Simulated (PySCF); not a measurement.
C₂H₇Cl₂GaO (SMILES CO.[CH3][Ga]([Cl])[Cl]), singlet, at a GFN2-xTB geometry (such geometries of metal compounds can be far from the true shape), with bond 7-4 at 2.4 times its length; CASSCF(4,6)+NEVPT2/STO-3G (PySCF).

Input for PySCF:
```python
from pyscf import gto, scf, mcscf, mrpt
import numpy

mol = gto.M(
    atom='''
Ga   -0.10677442   -0.16957542    0.45734829
Cl    0.17638045    1.89102081    0.83410694
Cl    1.65525436   -1.34515414    0.37486031
C    -1.91595570   -1.03179629    0.79593060
H    -2.71855682   -0.37877201    0.45230614
H    -2.06412850   -1.21586133    1.86165025
H    -2.07159126   -3.32200275   -0.45836059
C    -0.90754675    0.69455487   -2.74898326
O    -0.18028598   -0.08569382   -1.80855840
H    -0.30210225    1.52164771   -3.12429495
H    -1.77141814    1.09614302   -2.22274758
H    -1.24331292    0.06885432   -3.57978208
H     0.63583988   -0.41985903   -2.20389854
''',
    basis='sto-3g',
    verbose=4,
)

mf = scf.RHF(mol)
mf.kernel()
mc = mcscf.CASSCF(mf, 6, 4)
mc.fix_spin_(ss=0.0)
mc.kernel()
occ = numpy.linalg.eigvalsh(mc.fcisolver.make_rdm1(mc.ci, mc.ncas, mc.nelecas))[::-1]
ss = mc.fcisolver.spin_square(mc.ci, mc.ncas, mc.nelecas)[0]
print('natural occupations', occ.round(4), ' <S^2>', round(ss, 4))
e2 = mrpt.NEVPT(mc).kernel()
print('E(NEVPT2) = %.10f' % (mc.e_tot + e2))
```

Output, abridged:

```
PySCF version 2.14.0

[INPUT] verbose = 4
[INPUT] num. atoms = 13
[INPUT] num. electrons = 92
[INPUT] charge = 0
[INPUT] spin (= nelec alpha-beta = 2S) = 0
[INPUT] symmetry False subgroup None
[INPUT] Mole.unit = angstrom
[INPUT] Symbol           X                Y                Z      unit          X                Y                Z       unit  Magmom
[...]
nuclear repulsion = 677.217541956416
number of shells = 34
number of NR pGTOs = 174
number of NR cGTOs = 58
basis = sto-3g
ecp = {}

******** <class 'pyscf.scf.hf.RHF'> ********
method = RHF
initial guess = minao
damping factor = 0
level_shift factor = 0
DIIS = <class 'pyscf.scf.diis.CDIIS'>
diis_start_cycle = 1
diis_space = 8
diis_damp = 0
SCF conv_tol = 1e-09
SCF conv_tol_grad = None
SCF max_cycles = 50
direct_scf = True
direct_scf_tol = 1e-13
Set gradient conv threshold to 3.16228e-05
Initial guess from minao.
init E= -2959.70821634401
[...]
cycle= 1 E= -2962.30375893089  delta_E= -2.6  |g|= 0.609  |ddm|= 4.12
[...]
cycle= 2 E= -2962.2517249701  delta_E= 0.052  |g|= 0.748  |ddm|= 2.66
[...]
cycle= 3 E= -2962.56295723216  delta_E= -0.311  |g|= 0.179  |ddm|= 1.58
[...]
cycle= 4 E= -2962.57540074142  delta_E= -0.0124  |g|= 0.101  |ddm|= 0.388
[...]
cycle= 5 E= -2962.58273584995  delta_E= -0.00734  |g|= 0.0394  |ddm|= 0.253
[...]
cycle= 6 E= -2962.58448463042  delta_E= -0.00175  |g|= 0.0151  |ddm|= 0.143
[...]
cycle= 7 E= -2962.58493003569  delta_E= -0.000445  |g|= 0.00744  |ddm|= 0.0868
[...]
cycle= 8 E= -2962.58501818093  delta_E= -8.81e-05  |g|= 0.00392  |ddm|= 0.0426
[...]
cycle= 9 E= -2962.58503817264  delta_E= -2e-05  |g|= 0.00109  |ddm|= 0.0224
[...]
cycle= 10 E= -2962.58504006285  delta_E= -1.89e-06  |g|= 0.000381  |ddm|= 0.00609
[...]
cycle= 11 E= -2962.58504034482  delta_E= -2.82e-07  |g|= 0.000183  |ddm|= 0.0026
[...]
cycle= 12 E= -2962.58504039  delta_E= -4.52e-08  |g|= 4.79e-05  |ddm|= 0.000945
[...]
cycle= 13 E= -2962.58504039423  delta_E= -4.24e-09  |g|= 2.11e-05  |ddm|= 0.000297
[...]
cycle= 14 E= -2962.58504039497  delta_E= -7.34e-10  |g|= 9.8e-06  |ddm|= 0.000113
[...]
Extra cycle  E= -2962.58504039507  delta_E= -1.01e-10  |g|= 6.55e-06  |ddm|= 3.04e-05
converged SCF energy = -2962.58504039507

******** <class 'pyscf.mcscf.mc1step.CASSCF'> ********
CAS (2e+2e, 6o), ncore = 44, nvir = 8
max_cycle_macro = 50
max_cycle_micro = 4
conv_tol = 1e-07
conv_tol_grad = None
orbital rotation max_stepsize = 0.02
orbital rotation threshold for CI restart = 0.01
augmented hessian ah_max_cycle = 30
augmented hessian ah_conv_tol = 1e-12
augmented hessian ah_linear dependence = 1e-14
augmented hessian ah_level shift = 1e-08
augmented hessian ah_start_tol = 2.5
augmented hessian ah_start_cycle = 3
augmented hessian ah_grad_trust_region = 3
kf_trust_region = 3
kf_interval = 4
ci_response_space = 4
ci_grad_trust_region = 3
with_dep4 0
natorb = False
canonicalization = True
sorting_mo_energy = False
ao2mo_level = 2
internal_rotation = False
******** <class 'pyscf.fci.addons.SpinPenaltyFCISolver'> ********
max. cycles = 50
conv_tol = 1e-08
davidson only = True
linear dependence = 1e-12
level shift = 0.001
max iter space = 12
nroots = 1
pspace_size = 400
spin = None
CASCI E = -2962.74936208876  S^2 = 0.0000000
Set conv_tol_grad to 0.000316228
macro iter   1 ( 21 JK    4 micro), CASSCF E = -2962.76220229844  dE = -1.28402097e-02  S^2 = 0.0000000
               |grad[o]|=0.0906  |grad[c]|=0.0271  |ddm|=0.034  |maxRot[o]|=0.187
macro iter   2 ( 21 JK    4 micro), CASSCF E = -2962.76378594867  dE = -1.58365023e-03  S^2 = 0.0000000
               |grad[o]|=0.0317  |grad[c]|=0.0235  |ddm|=0.0406  |maxRot[o]|=0.128
macro iter   3 ( 21 JK    4 micro), CASSCF E = -2962.76458876704  dE = -8.02818365e-04  S^2 = 0.0000000
               |grad[o]|=0.0181  |grad[c]|=0.0126  |ddm|=0.0281  |maxRot[o]|=0.139
macro iter   4 ( 21 JK    4 micro), CASSCF E = -2962.76525889797  dE = -6.70130931e-04  S^2 = 0.0000000
               |grad[o]|=0.013  |grad[c]|=0.0185  |ddm|=0.0305  |maxRot[o]|=0.131
macro iter   5 ( 21 JK    4 micro), CASSCF E = -2962.76571898877  dE = -4.60090798e-04  S^2 = 0.0000000
               |grad[o]|=0.0105  |grad[c]|=0.0194  |ddm|=0.0255  |maxRot[o]|=0.105
macro iter   6 ( 21 JK    4 micro), CASSCF E = -2962.76597375527  dE = -2.54766501e-04  S^2 = 0.0000000
               |grad[o]|=0.00911  |grad[c]|=0.0193  |ddm|=0.0214  |maxRot[o]|=0.0761
macro iter   7 ( 21 JK    4 micro), CASSCF E = -2962.76611036431  dE = -1.36609040e-04  S^2 = 0.0000000
               |grad[o]|=0.00834  |grad[c]|=0.0192  |ddm|=0.0196  |maxRot[o]|=0.0551
macro iter   8 ( 21 JK    4 micro), CASSCF E = -2962.76618503989  dE = -7.46755804e-05  S^2 = 0.0000000
               |grad[o]|=0.00789  |grad[c]|=0.0193  |ddm|=0.0189  |maxRot[o]|=0.0404
macro iter   9 ( 21 JK    4 micro), CASSCF E = -2962.76622637039  dE = -4.13305038e-05  S^2 = 0.0000000
               |grad[o]|=0.00759  |grad[c]|=0.0194  |ddm|=0.0188  |maxRot[o]|=0.0298
macro iter  10 ( 21 JK    4 micro), CASSCF E = -2962.76624866094  dE = -2.22905464e-05  S^2 = 0.0000000
               |grad[o]|=0.00739  |grad[c]|=0.0194  |ddm|=0.0188  |maxRot[o]|=0.0222
macro iter  11 ( 21 JK    4 micro), CASSCF E = -2962.76626008866  dE = -1.14277254e-05  S^2 = 0.0000000
               |grad[o]|=0.00724  |grad[c]|=0.0195  |ddm|=0.0188  |maxRot[o]|=0.0168
macro iter  12 ( 21 JK    4 micro), CASSCF E = -2962.76626506488  dE = -4.97621750e-06  S^2 = 0.0000000
               |grad[o]|=0.00712  |grad[c]|=0.0195  |ddm|=0.0189  |maxRot[o]|=0.0129
macro iter  13 ( 21 JK    4 micro), CASSCF E = -2962.76626602892  dE = -9.64040737e-07  S^2 = 0.0000000
               |grad[o]|=0.00704  |grad[c]|=0.0196  |ddm|=0.019  |maxRot[o]|=0.00994
macro iter  14 ( 21 JK    4 micro), CASSCF E = -2962.76626440635  dE =  1.62256947e-06  S^2 = 0.0000000
               |grad[o]|=0.00698  |grad[c]|=0.0196  |ddm|=0.019  |maxRot[o]|=0.00773
macro iter  15 ( 17 JK    4 micro), CASSCF E = -2962.76771753703  dE = -1.45313068e-03  S^2 = 0.0000000
[...]
CASSCF energy = -2962.78148772753
CASCI E = -2962.78148772753  E(CI) = -3.74325481659434  S^2 = 0.0000000
[...]
0 Ga 2s          0.00507   0.00014  -0.00026  -0.00144  -0.00013
0 Ga 3s         -0.02586  -0.00223   0.00252   0.02038   0.00119
0 Ga 4s         -0.35149  -0.04906   0.04626   0.51883   0.03486
0 Ga 2px         0.00023   0.00008  -0.00007  -0.00062  -0.00022
0 Ga 2py         0.00011   0.00004  -0.00003  -0.00036   0.00088
0 Ga 2pz         0.00000  -0.00003   0.00003   0.00008   0.00068
0 Ga 3px        -0.01382  -0.00256   0.00228   0.01158   0.00428
0 Ga 3py        -0.00737  -0.00011  -0.00001   0.00680  -0.01792
0 Ga 3pz         0.00352   0.00160  -0.00151  -0.00232  -0.01709
0 Ga 4px         0.40240   0.05942  -0.05807  -0.38912  -0.12916
0 Ga 4py         0.21550  -0.02932   0.02222  -0.23045   0.57489
0 Ga 4pz        -0.06089  -0.06947   0.06324   0.07478   0.58979
0 Ga 3dxy       -0.09615  -0.04041   0.04238   0.06554   0.07595
0 Ga 3dyz       -0.01314  -0.01618   0.01565   0.00585   0.03812
0 Ga 3dz^2       0.22462   0.03047  -0.03328  -0.14336  -0.05939
0 Ga 3dxz        0.06313  -0.01428   0.01483  -0.04158   0.00657
0 Ga 3dx2-y2    -0.06605   0.04733  -0.04540   0.05030  -0.10122
1 Cl 1s          0.00005   0.00003  -0.00003  -0.00009  -0.00034
1 Cl 2s         -0.00033  -0.00049   0.00043   0.00136   0.00578
1 Cl 3s          0.01346   0.01586  -0.01412  -0.02882  -0.15500
1 Cl 2px         0.00161   0.00053  -0.00051  -0.00222  -0.00228
1 Cl 2py         0.00118   0.00100  -0.00093  -0.00232  -0.00834
1 Cl 2pz        -0.00018  -0.00012   0.00012   0.00020   0.00068
1 Cl 3px        -0.07794  -0.02693   0.02768   0.07534   0.07939
1 Cl 3py        -0.07225  -0.06041   0.05879   0.10979   0.31236
1 Cl 3pz         0.00632   0.00710  -0.00711  -0.00256  -0.04312
2 Cl 1s          0.00006  -0.00001   0.00000  -0.00012   0.00021
2 Cl 2s         -0.00052   0.00011  -0.00009   0.00190  -0.00366
2 Cl 3s          0.01885  -0.00567   0.00476  -0.04297   0.09621
2 Cl 2px         0.00216  -0.00018   0.00010  -0.00387   0.00544
2 Cl 2py         0.00044   0.00014  -0.00018   0.00001  -0.00114
2 Cl 2pz        -0.00026  -0.00027   0.00024   0.00049   0.00243
2 Cl 3px        -0.11207   0.01479  -0.01010   0.15406  -0.18775
2 Cl 3py        -0.01276  -0.00760   0.00956  -0.02065   0.03847
2 Cl 3pz         0.01359   0.01652  -0.01542  -0.01979  -0.10707
3 C 1s          -0.00407  -0.00011   0.00123   0.00508   0.00132
3 C 2s          -0.36851   0.22787  -0.24673  -0.32797  -0.06520
3 C 2px         -0.60373  -0.06375   0.05785  -0.51253   0.07919
3 C 2py         -0.11926  -0.56156   0.57135  -0.23574  -0.17874
3 C 2pz          0.20203  -0.30164   0.31014   0.09392  -0.09752
4 H 1s           0.07429  -0.04778   0.04914   0.00909   0.12106
5 H 1s           0.06082  -0.04204   0.04295   0.00846   0.03449
6 H 1s          -0.00711   0.71508   0.69888  -0.00584   0.00820
7 C 1s           0.00002  -0.00003   0.00003  -0.00002   0.00034
7 C 2s          -0.00302   0.00145  -0.00142   0.00638  -0.02273
7 C 2px         -0.01168   0.00078  -0.00039   0.02383  -0.02902
7 C 2py          0.00865  -0.00134   0.00123  -0.01795   0.02932
7 C 2pz         -0.00708   0.00314  -0.00249   0.01348  -0.03561
8 O 1s          -0.00049   0.00005  -0.00004   0.00107  -0.00152
8 O 2s           0.04291  -0.00555   0.00438  -0.06742   0.10467
8 O 2px         -0.02262   0.00064   0.00011   0.01806  -0.01568
8 O 2py         -0.01642   0.00186  -0.00015   0.01207  -0.01665
8 O 2pz          0.04953  -0.00804   0.00699  -0.06237   0.10655
9 H 1s           0.00595  -0.00089   0.00075  -0.00717   0.01245
10 H 1s         -0.00479  -0.00004  -0.00004   0.00883  -0.00540
11 H 1s          0.00294  -0.00136   0.00140  -0.00517   0.01473
12 H 1s         -0.01971  -0.00069   0.00105   0.03027  -0.01020
               #6
0 Ga 1s          0.00003
0 Ga 2s          0.00005
0 Ga 3s         -0.00060
0 Ga 4s         -0.01146
0 Ga 2px         0.00017
0 Ga 2py        -0.00027
0 Ga 2pz         0.00016
0 Ga 3px        -0.00411
0 Ga 3py         0.00623
0 Ga 3pz        -0.00497
0 Ga 4px         0.13709
0 Ga 4py        -0.20671
0 Ga 4pz         0.18632
0 Ga 3dxy       -0.04079
0 Ga 3dyz        0.00242
0 Ga 3dz^2      -0.02303
0 Ga 3dxz        0.00750
0 Ga 3dx2-y2     0.04356
1 Cl 1s          0.00008
1 Cl 2s         -0.00132
1 Cl 3s          0.03569
1 Cl 2px         0.00100
1 Cl 2py         0.00160
1 Cl 2pz         0.00126
1 Cl 3px        -0.03966
1 Cl 3py        -0.05813
1 Cl 3pz        -0.05924
2 Cl 1s         -0.00010
2 Cl 2s          0.00171
2 Cl 3s         -0.04812
2 Cl 2px        -0.00239
2 Cl 2py         0.00097
2 Cl 2pz         0.00094
2 Cl 3px         0.09399
2 Cl 3py        -0.03922
2 Cl 3pz        -0.04774
3 C 1s           0.00004
3 C 2s          -0.00508
3 C 2px          0.24266
3 C 2py         -0.29096
3 C 2pz          0.50557
4 H 1s           0.49284
5 H 1s          -0.47701
6 H 1s          -0.00094
7 C 1s          -0.00002
7 C 2s          -0.00119
7 C 2px         -0.00454
7 C 2py          0.00478
7 C 2pz         -0.00438
8 O 1s          -0.00049
8 O 2s           0.03793
8 O 2px         -0.00576
8 O 2py          0.01176
8 O 2pz          0.05737
9 H 1s           0.00195
10 H 1s         -0.00126
11 H 1s          0.00588
12 H 1s         -0.00870
<CAS-nat-orb|mo-hf>  45     36       0.42714820
<CAS-nat-orb|mo-hf>  45     38       0.48944012
<CAS-nat-orb|mo-hf>  46     46       0.97949221
<CAS-nat-orb|mo-hf>  47     47       0.98704807
<CAS-nat-orb|mo-hf>  48     49       0.64208823
<CAS-nat-orb|mo-hf>  48     51      -0.70199082
<CAS-nat-orb|mo-hf>  49     48       0.49295747
<CAS-nat-orb|mo-hf>  49     50       0.76856119
<CAS-nat-orb|mo-hf>  50     57      -0.84506680
Sr    (-1)',   E = -0.00033240430892
Si    (+1)',   E = -0.00592138485936
Sijrs (0)  ,   E = -0.10696940955316
Sijr  (+1) ,   E = -0.02661259964729
Srsi  (-1) ,   E = -0.00110353812682
Srs   (-2) ,   E = -0.00011715306078
Sij   (+2) ,   E = -0.01171932549847
Sir   (0)' ,   E = -0.01000907116391
Nevpt2 Energy = -0.162784886218712
E(NEVPT2) = -2962.9442726137
```
